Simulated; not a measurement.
A set of 12 reactions (substitution), with CCSD(T)/CBS values in kJ/mol:

```json
{"reaction": "`BO[SiH](F)C=C` + `CC[SeH]` → `C=C[Se]CC` + `BO[SiH2]F`", "ΔE": "40.2"}
{"reaction": "`O=COC[SiH3]` + HI → `O=COCI` + SiH₄", "ΔE": "26.3"}
{"reaction": "`F[SiH2][CH2][SnH2][F]` + H–F → `F[CH2][SnH2][F]` + `F[SiH3]`", "ΔE": "144.8"}
{"reaction": "`[CH3][SnH]([SiH3])[Cl]` + `C[O][GeH]([SH])[Cl]` → `C[O][GeH]([Cl])[S]C` + `[SiH3][SnH2][Cl]`", "ΔE": "47.4"}
{"reaction": "`C[As](C)C` + `OCS` → `COCS` + `C[AsH]C`", "ΔE": "53.0"}
{"reaction": "`CC/C=C\\Br` + HI → `Br/C=C/I` + `CC`", "ΔE": "18.1"}
{"reaction": "`BNCOC` + H₂S → `COCS` + `BN`", "ΔE": "-7.5"}
{"reaction": "`CC#CCCCC` + HBr → `CCCCBr` + `C#CC`", "ΔE": "24.0"}
{"reaction": "`C#[C][In]([F])[F]` + `O[SiH2]F` → `C#CO[SiH2]F` + `[F][InH][F]`", "ΔE": "123.9"}
{"reaction": "`N[C](O)(F)[GeH3]` + CH₃OH → `COC(N)(O)F` + GeH₄", "ΔE": "-37.9"}
{"reaction": "`C=C(C)[TeH]` + `N=CS` → `C=C(C)SC=N` + H₂Te", "ΔE": "4.3"}
{"reaction": "`CC(=O)C(C)C` + `C[SeH]` → `C[Se]C(C)=O` + `CCC`", "ΔE": "-11.6"}
```

Computed with an electronic-structure code on PBE0-D4/def2-TZVP structures; ΔE is electronic, products minus reactants. CBS: MP2 limit from def2 TZ/QZ plus the TZ coupled-cluster correction, frozen cores. This one scheme is used for every species. Double bonds are as drawn, so ΔE can hold a change between cis and trans. DFT in def2-TZVPP. B3LYP here is the variant with VWN-RPA as its local correlation; programs differ in this. Elements past krypton have def2 core potentials. For As, Br, Ge, I, In, Se, Sn, Te outer-core shells are correlated without core-valence functions, which leaves a few kJ/mol of doubt a bond. Scalar relativity is left out up to krypton. Each species was taken in one conformer, which may not be the lowest.

(1) Give the mean, mean absolute and largest difference (level minus CCSD(T)/CBS, kJ/mol) for: r2SCAN-D4, PBE0-D4, ωB97X-V, ωB97M-V, B2PLYP, PBE, r2SCAN, B3LYP, HF/def2-TZVPP, MP2/def2-TZVPP, CCSD(T)/def2-TZVPP, HF/def2-QZVPP, HF/CBS(def2), MP2/CBS(def2). (An estimate is asked.)

The largest T1 diagnostic in the set is 0.017, for `[F][InH][F]` (customary mark 0.02).

CCSD(T)/CBS is a level of theory with its own doubt, and the functionals carry their triple-zeta basis error, so these figures describe this set and don't rank the functionals.

## Answers

(1) The program gave:
| level | mean | mean absolute | largest |
| --- | --- | --- | --- |
| r2SCAN-D4 | -6.8 | 8.3 | -23.7 |
| PBE0-D4 | -4.7 | 7.3 | -25.7 |
| ωB97X-V | -4.1 | 7.8 | -20.4 |
| ωB97M-V | -2.5 | 6.2 | -14.9 |
| B2PLYP | -4.8 | 5.2 | -20.0 |
| PBE | -8.8 | 10.0 | -30.7 |
| r2SCAN | -7.1 | 8.3 | -23.3 |
| B3LYP | -7.6 | 9.0 | -34.6 |
| HF/def2-TZVPP | -3.6 | 12.6 | -36.5 |
| MP2/def2-TZVPP | 0.6 | 3.7 | -8.1 |
| CCSD(T)/def2-TZVPP | -0.6 | 2.6 | -6.6 |
| HF/def2-QZVPP | -3.5 | 12.5 | -36.2 |
| HF/CBS(def2) | -3.5 | 12.5 | -36.2 |
| MP2/CBS(def2) | 1.3 | 5.4 | 14.2 |

Wall times of runs on species here (2 to 19 atoms): PBE0-D4/def2-TZVPP single point (46 runs), 0.15 to 11 s each on 2 to 4 threads, plus one NVIDIA H100 GPU for 5 of the runs; B97M-V/def2-TZVPP single point (31 runs), 0.45 to 23 s each on 2 to 4 threads, plus one NVIDIA H100 GPU for 2 of the runs; wB97M-V/def2-TZVPP single point (46 runs), 0.55 to 35 s each on 2 to 4 threads, plus one NVIDIA H100 GPU for 5 of the runs; CCSD(T)/def2-QZVPP single point (13 runs), 0.75 s to 4.8 min each on 2 threads, plus one NVIDIA H100 GPU for 2 of the runs; PBE0-D4/def2-TZVP relaxation (46 runs), 0.6 s to 2.6 min each on 2 to 4 threads, plus one NVIDIA H100 GPU for 7 of the runs; PBE0-D4/def2-TZVP vibrational analysis (30 runs), 1.2 s to 4.3 min each on 2 to 4 threads, plus one NVIDIA H100 GPU for one of the runs. They ran on various AMD EPYC, Arm Neoverse and Intel Xeon processors (where recorded). Some hosts and some GPUs were shared, and the program was a development build.
